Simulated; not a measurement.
A set of 12 reactions (isomerisation), with CCSD(T)/CBS values in kJ/mol:

| reaction | ΔE |
| --- | --- |
| `C[Si]1([SeH])CO1` → `O=CC([SiH3])[SeH]` | 148.2 |
| `CB[TeH]` → `B[Te]C` | 34.3 |
| `C=C(Cl)[SiH2][SiH3]` → `C=C[SiH2][SiH2]Cl` | -142.7 |
| `NC#C[SiH2][SiH3]` → `C1=N[SiH2]C[SiH2]1` | -194.2 |
| `CCC(C)(C)O` → `CCCCCO` | 31.1 |
| `C[CH](C)[GeH]` → `C[CH]1[CH2][GeH2]1` | 7.4 |
| `OC1=CNC1` → `C=C1NCO1` | -27.0 |
| `C=CC(=O)Cl` → `CC(Cl)=C=O` | 67.8 |
| `O[CH](F)[GeH2][F]` → `[CH3][Ge]([OH])([F])[F]` | -310.8 |
| `[CH3][GeH]1[O][SiH2]1` → `[SiH3][CH]1[O][GeH2]1` | 199.5 |
| `B[NH][GeH]([CH3])[F]` → `B[N]([GeH3])CF` | 209.0 |
| `CB1O[SiH2]1` → `O[SiH]1BC1` | 147.6 |

Computed with an electronic-structure code on PBE0-D4/def2-TZVP structures; ΔE is electronic, products minus reactants. CBS: MP2 limit from def2 TZ/QZ plus the TZ coupled-cluster correction, frozen cores. DFT in def2-TZVPP. B3LYP here is the variant with VWN-RPA as its local correlation; programs differ in this. def2 core potentials past Kr. For Ge, Se, Te outer-core shells are correlated without core-valence functions, which leaves a few kJ/mol of doubt a bond. Scalar relativity is left out up to krypton. Each species was taken in one conformer, which may not be the lowest.

Task: Give the mean, mean absolute and largest difference (level minus CCSD(T)/CBS, kJ/mol) for: B3LYP-D4, ωB97X-V, ωB97M-V, PBE, r2SCAN, PBE0, HF/def2-TZVPP, MP2/def2-TZVPP, SCS-MP2/def2-TZVPP, CCSD/def2-TZVPP, CCSD(T)/def2-TZVPP, HF/def2-QZVPP, MP2/def2-QZVPP, MP2/CBS(def2). (Best estimate.)

Result: Computed: 
```csv
level,mean,mean absolute,largest
B3LYP-D4,2.2,9.0,20.8
ωB97X-V,-0.6,6.5,15.6
ωB97M-V,0.5,5.4,12.8
PBE,2.0,9.1,30.6
r2SCAN,1.1,6.0,-11.7
PBE0,1.1,7.2,20.7
HF/def2-TZVPP,0.6,13.8,29.0
MP2/def2-TZVPP,-1.9,5.0,-17.3
SCS-MP2/def2-TZVPP,-1.7,4.4,-9.8
CCSD/def2-TZVPP,-0.5,3.6,-8.0
CCSD(T)/def2-TZVPP,-1.0,3.0,-9.9
HF/def2-QZVPP,0.4,13.4,29.1
MP2/def2-QZVPP,-1.4,5.9,-17.6
MP2/CBS(def2),-0.9,6.6,-17.2
```

The largest T1 diagnostic in the set is 0.015, for `C=CC(=O)Cl` (customary mark 0.02).

CCSD(T)/CBS is a level of theory with its own doubt, and the functionals carry their triple-zeta basis error, so these figures describe this set and don't rank the functionals.

Wall times of runs on species here (8 to 18 atoms): PBE0-D4/def2-TZVPP single point (24 runs), 1.7 to 16 s each on 2 to 4 threads, plus one NVIDIA H100 GPU for 2 of the runs; B97M-V/def2-TZVPP single point (15 runs), 4.4 to 13 s each on 2 to 4 threads, plus one NVIDIA H100 GPU for one of the runs; MP2/def2-QZVPP single point (24 runs), 4.3 to 67 s each on 2 to 4 threads, plus one NVIDIA H100 GPU for 2 of the runs; CCSD(T)/def2-TZVPP single point (24 runs), 9 s to 7 min each on 2 to 4 threads, plus one NVIDIA H100 GPU for 2 of the runs. They ran on various AMD EPYC, Arm Neoverse and Intel Xeon processors (where recorded). Some hosts and some GPUs were shared, and the program was a development build.
